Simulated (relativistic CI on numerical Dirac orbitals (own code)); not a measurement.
Sensitivity of the levels of Es²⁵⁺ to α and to the nuclear radius

Method of calculation: Dirac-Coulomb-Breit CI, separate exchange-only KLI orbitals for each configuration, derivatives by finite differences, unscaled Slater integrals, QED left out (own radial code, finite nucleus).

Configurations in the expansion (outside the closed core [Kr] 4d10 4f14): 5s2 5p6 5d6, 5s2 5p6 5d5 5f, 5s2 5p4 5d8, 5s2 5p6 5d5 6s, 5s 5p6 5d7, 5s2 5p6 5d4 6s2, 5p6 5d8, 5s 5p6 5d5 6s2. Levels of other configurations are missing.

With x = (α/α₀)² − 1 an excitation energy changes as ω = ω₀ + qx; K = 2q/ω₀ is the relative enhancement. Terms are leading LS components, so labels can repeat. The field-shift factor is F = δν/δ⟨r²⟩ for the transition from the lowest level.

Lowest level 5s2 5p6 5d6 3F_4.

```csv
Level,ω₀ (cm⁻¹),q (cm⁻¹),F (GHz/fm²)
5s2 5p6 5d6 3P_2,14098,1175,-1.58
5s2 5p6 5d6 3P_0,48872,9834,3.33
5s2 5p6 5d6 5D_3,117937,136800,22.2
5s2 5p6 5d6 5D_4,123462,131000,22.2
5s2 5p6 5d6 5D_1,126588,136900,22.5
5s2 5p6 5d6 3G_5,143118,131900,22.8
5s2 5p6 5d6 3H_6,145641,131900,22.9
5s2 5p6 5d6 3F_2,153087,133800,20.1
5s2 5p6 5d6 3D_3,157234,134500,23.9
5s2 5p6 5d6 3P_0,175022,129500,23.4
5s2 5p6 5d6 3P_1,183395,137400,24.5
5s2 5p6 5d6 3D_2,184747,142000,25.7
5s2 5p6 5d6 1G_4,186448,137800,24.7
5s2 5p6 5d6 3F_3,190293,133100,24
5s2 5p6 5d6 5D_2,249164,269500,42.1
5s2 5p6 5d6 5D_0,254858,266500,46.3
5s2 5p6 5d6 3H_4,265883,267500,43.7
5s2 5p6 5d6 5D_3,271072,265100,44
5s2 5p6 5d6 3H_5,276933,268500,45.2
5s2 5p6 5d6 1I_6,287361,267000,45.9
5s2 5p6 5d6 3F_3,287622,270000,46.3
5s2 5p6 5d6 3D_1,290995,263700,44.4
5s2 5p6 5d6 3F_2,299582,267300,42.3
```

At this charge energies of transitions that change n are usually good to better than 1 %, and those within a shell (Δn = 0) to a few per cent. Terms inside the open d or f shell come out 10 to 20 % too wide with unscaled integrals.

Question: Which transition from the lowest level has the largest |K|?

Answer: 5s2 5p6 5d6 5D_3 at 117937 cm⁻¹, K = 2.32.
